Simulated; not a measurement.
The numbers below are computed, except where a source is named.
Po XLIII, configuration [Kr] 4d5 5s1 (not the ground configuration).

Code: a radial shooting solver on a logarithmic mesh with Libxc functionals. Model: Dirac Kohn-Sham, PBE, spin-unpolarised, spherical densities, point nucleus; open shells fill j = l - 1/2 first.

Energy parts (hartree):
| part | energy |
|---|---|
| total | -21104.5503 |
| kinetic | 25022.1168 |
| electron-nucleus | -50547.2727 |
| Hartree | 4747.8954 |
| exchange-correlation | -327.2898 |

Orbitals (lengths in bohr, moments of r in powers of bohr):
| orbital | occ. | eigenvalue (hartree) | <r> | small-component weight |
|---|---|---|---|---|
| 1s1/2 | 2 | -3493.247 | 0.01553 | 1.03e-01 |
| 2s1/2 | 2 | -688.6137 | 0.06463 | 2.40e-02 |
| 2p1/2 | 2 | -664.5758 | 0.05291 | 2.40e-02 |
| 2p3/2 | 4 | -574.2859 | 0.06207 | 2.10e-02 |
| 3s1/2 | 2 | -219.7424 | 0.1666 | 8.25e-03 |
| 3p1/2 | 2 | -209.0976 | 0.1572 | 8.18e-03 |
| 3p3/2 | 4 | -188.3699 | 0.1732 | 7.32e-03 |
| 3d3/2 | 4 | -171.3266 | 0.1501 | 7.17e-03 |
| 3d5/2 | 6 | -166.9329 | 0.1549 | 6.95e-03 |
| 4s1/2 | 2 | -97.07997 | 0.3412 | 3.45e-03 |
| 4p1/2 | 2 | -92.40715 | 0.3375 | 3.37e-03 |
| 4p3/2 | 4 | -85.95415 | 0.3621 | 3.09e-03 |
| 4d3/2 | 4 | -78.59025 | 0.3506 | 2.94e-03 |
| 4d5/2 | 1 | -77.24462 | 0.3575 | 2.87e-03 |
| 5s1/2 | 1 | -54.05837 | 0.5957 | 1.76e-03 |
| 5p1/2 | 0 | -51.85091 | 0.5993 | 1.72e-03 |
| 5p3/2 | 0 | -49.18538 | 0.6322 | 1.62e-03 |
| 6s1/2 | 0 | -34.60644 | 0.9194 | 1.09e-03 |

The highest occupied level is 5s1/2 at -1471.0 eV. Summed over all electrons, <r^2> = 2.790 bohr^2, which gives a Langevin (diamagnetic) susceptibility term of -2.21 x 10^-6 cm^3/mol. The density falls to 0.001 e/bohr^3 at r = 1.19 bohr.

The calculation behind this took 0.09 s of wall time on one thread (processor not recorded).
